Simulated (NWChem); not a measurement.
System: In2N2H4Cl4; SMILES of its parts [Cl][In]([Cl])[NH2].[Cl][In]([Cl])[NH2]

```xyz
12

In     0.0000     1.6325     0.0000
In     0.0000    -1.6325     0.0000
N      0.0000     0.0000     1.4743
H     -0.8197     0.0000     2.0849
H      0.8197     0.0000     2.0849
Cl     2.0523     2.7645     0.0000
Cl    -2.0523     2.7645     0.0000
N      0.0000     0.0000    -1.4743
H      0.8197     0.0000    -2.0849
H     -0.8197     0.0000    -2.0849
Cl     2.0523    -2.7645     0.0000
Cl    -2.0523    -2.7645     0.0000
```
Atoms are numbered in this order, from 1.

Results from NWChem. Coordinates come from a PBE0/def2-SVP optimisation. No frequency run checked for a minimum. def2 effective core potentials on In; no spin-orbit coupling. Level MN15/def2-SVP: energy and gradient on several grids; changes count from the extra-fine grid, which is no exact limit either.

```json
[
 {"grid": "xcoarse", "size of the energy change (μHa)": "20000", "largest change of a gradient component (μHa/bohr)": "7000"},
 {"grid": "coarse", "size of the energy change (μHa)": "60", "largest change of a gradient component (μHa/bohr)": "500"},
 {"grid": "medium", "size of the energy change (μHa)": "< 10", "largest change of a gradient component (μHa/bohr)": "90"},
 {"grid": "fine", "size of the energy change (μHa)": "< 10", "largest change of a gradient component (μHa/bohr)": "< 30"},
 {"grid": "xfine", "size of the energy change (μHa)": "< 10", "largest change of a gradient component (μHa/bohr)": "< 30"}
]
```
